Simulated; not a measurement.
`CS[SiH](N)[SiH3]` + NH₃ → `N[SiH](N)[SiH3]` + CH₃SH  (ligand exchange at the Si–S bond)

Computed with an electronic-structure code on PBE0-D4/def2-TZVP structures; ΔE is electronic, products minus reactants. CBS: MP2 limit from def2 TZ/QZ plus the TZ coupled-cluster correction, frozen cores. This one scheme is used for every species. DFT in def2-TZVPP. B3LYP here is the variant with VWN-RPA as its local correlation; programs differ in this. Each species was taken in one conformer, which may not be the lowest.

`CS[SiH](N)[SiH3]`:

Cartesian coordinates in Å:
```
C 1.494 1.615 0.358
S 2.035 -0.105 0.138
Si 0.157 -1.106 0.159
N -0.683 -0.766 1.618
Si -1.225 -0.426 -1.608
H 0.763 1.684 1.163
H 2.377 2.195 0.624
H 1.071 2.012 -0.564
H 0.577 -2.525 -0.032
H -0.282 -0.999 2.513
H -1.689 -0.762 1.646
H -0.727 -1.000 -2.886
H -1.236 1.058 -1.726
H -2.632 -0.874 -1.403
```

NH₃:

Cartesian coordinates in Å:
```
N -0.243 0.141 -0.023
H -0.361 -0.846 -0.217
H 0.455 0.490 -0.668
H 0.149 0.215 0.908
```

`N[SiH](N)[SiH3]`:

```xyz
12

N    -0.312    1.088    1.547
Si    0.460    0.400    0.177
N     1.339   -0.973    0.706
Si   -0.963   -0.392   -1.521
H    -0.474    2.081    1.587
H    -1.002    0.574    2.069
H     1.260    1.541   -0.367
H     1.571   -1.719    0.071
H     2.011   -0.894    1.454
H    -1.612    0.746   -2.232
H    -2.043   -1.248   -0.953
H    -0.235   -1.205   -2.539
```

CH₃SH:

```xyz
6

C    -0.192   -0.259    0.371
S    -0.219    0.949   -0.972
H     0.032   -1.260    0.004
H    -1.196   -0.261    0.796
H     0.514    0.025    1.150
H     1.061    0.805   -1.349
```

Q: Is it downhill or uphill in electronic energy at CCSD(T)/CBS, and by how much? (An estimate is asked.)

A: the program gave: Uphill: ΔE = +14.5 kJ/mol.

Q: What do these levels give: r2SCAN-D4, ωB97M-V, B2PLYP, B3LYP, HF/def2-TZVPP, CCSD/CBS(def2)? (Best estimate.)

A: the program gave: r2SCAN-D4 15.2, ωB97M-V 11.8, B2PLYP 7.3, B3LYP 2.8, HF/def2-TZVPP -5.3, CCSD/CBS(def2) 10.4 kJ/mol.

Largest T1 diagnostic among the species: 0.012.

The D4 term adds +10.7 kJ/mol with B3LYP and +6.2 kJ/mol with PBE0; it sums over pairs of atoms, weighted by their polarisabilities, and B3LYP, whose exchange is more repulsive, gets the larger term. In def2-TZVPP, CCSD(T) changes the Hartree–Fock value by +16.8 kJ/mol (the triples alone add +4.1 kJ/mol) and MP2 changes it by +21.3 kJ/mol.

Wall times of runs on species here (4 to 14 atoms): B97M-V/def2-TZVPP single point (3 runs), 0.9 to 10 s each on 2 to 4 threads; r2SCAN-D4/def2-TZVPP single point (4 runs), 0.65 to 6.5 s each on 2 to 4 threads, plus one NVIDIA H100 GPU for one of the runs; CCSD(T)/def2-TZVPP single point (4 runs), 1.4 s to 2.3 min each on 2 to 4 threads, plus one NVIDIA H100 GPU for one of the runs; PBE0-D4/def2-TZVP relaxation (4 runs), 2.4 to 31 s each on 2 to 4 threads, plus one NVIDIA H100 GPU for one of the runs. They ran on AMD EPYC 7R13 or Intel Xeon 6975P-C (where recorded). Some hosts and some GPUs were shared with other jobs. The program was a development build.
